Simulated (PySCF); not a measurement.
Two species compared at the same levels of theory.

First species: C5H2F4.
InChI=1S/C5H2F4/c6-3-1-2(3)4(7)5(8)9/h1H2

Second species: C7H5N.
Atom-mapped SMILES: `[N:1]#[C:2][C@:3]12[CH:4]=[CH:5][C@H:6]1[CH:7]=[CH:8]2` (hydrogens: H9 on C4; H10 on C5; H11 on C6; H12 on C7; H13 on C8)

Levels: PBE0/def2-SVPD for dipole moment, HOMO energy, LUMO energy, HOMO–LUMO gap, static isotropic polarisability and electronic spatial extent ⟨r²⟩ about the centre of nuclear charge; TDDFT PBE0/def2-SVPD for lowest singlet excitation; TDA PBE0/def2-SVPD for lowest triplet excitation (Tamm–Dancoff); GFN2-xTB for rotational constant A and rotational constant C. Geometries: GFN2-xTB. All species are isolated and taken at one optimised geometry, non-relativistic unless stated. Electronic properties by PySCF.

The conformers computed, where there is a choice (atom-mapped SMILES and torsion angles):
- `[F:1][C:2]([F:3])=[C:4]([F:5])[C:6]1=[C:7]([F:8])[CH2:9]1`: C2–C4–C6–C7 180°

Values for the first species:

```
Dipole moment                                                     : 1.44 D
HOMO energy                                                       : -6.89 eV
LUMO energy                                                       : -1.28 eV
HOMO–LUMO gap                                                     : 5.61 eV
Lowest singlet excitation                                         : 5.38 eV
Lowest triplet excitation (Tamm–Dancoff)                          : 2.97 eV
Static isotropic polarisability                                   : 65.0 au
Electronic spatial extent ⟨r²⟩ about the centre of nuclear charge : 1328 bohr²
Rotational constant A                                             : 3.257 GHz
Rotational constant C                                             : 0.729 GHz
```

Problem. Estimate the same properties for the second species, and the change in each.

Solution. 
```tsv
property	first	second	second less first
dipole moment	1.44 D	4.55 D	+3.11 D
HOMO energy	-6.89 eV	-7.73 eV	-0.84 eV
LUMO energy	-1.28 eV	-1.15 eV	+0.13 eV
HOMO–LUMO gap	5.61 eV	6.58 eV	+0.97 eV
lowest singlet excitation	5.38 eV	5.39 eV	+0.01 eV
lowest triplet excitation (Tamm–Dancoff)	2.97 eV	3.83 eV	+0.86 eV
static isotropic polarisability	65.0 au	74.5 au	+9.5 au
electronic spatial extent ⟨r²⟩ about the centre of nuclear charge	1328 bohr²	761 bohr²	-567 bohr²
rotational constant A	3.257 GHz	4.010 GHz	+0.753 GHz
rotational constant C	0.729 GHz	1.688 GHz	+0.959 GHz
```

On the first: In wavenumbers S1 is 43400 cm⁻¹ (1 eV = 8065.54 cm⁻¹). A dipole of 1.44 D is allowed in Cs, and pure rotational transitions are dipole-allowed.

On the second: The principal polarisabilities are 63.1, 70.2 and 90.1 au; their mean is the isotropic value. In wavenumbers S1 is 43500 cm⁻¹ (1 eV = 8065.54 cm⁻¹).

Run times: of two timed runs behind this (TDDFT PBE0/def2-SVPD; inputs of 11 to 13 atoms), the shorter needed 49 s of wall time and the longer 71 s, on one thread of AMD EPYC or Arm Neoverse N1. The hosts were shared with other jobs, which can slow a run.
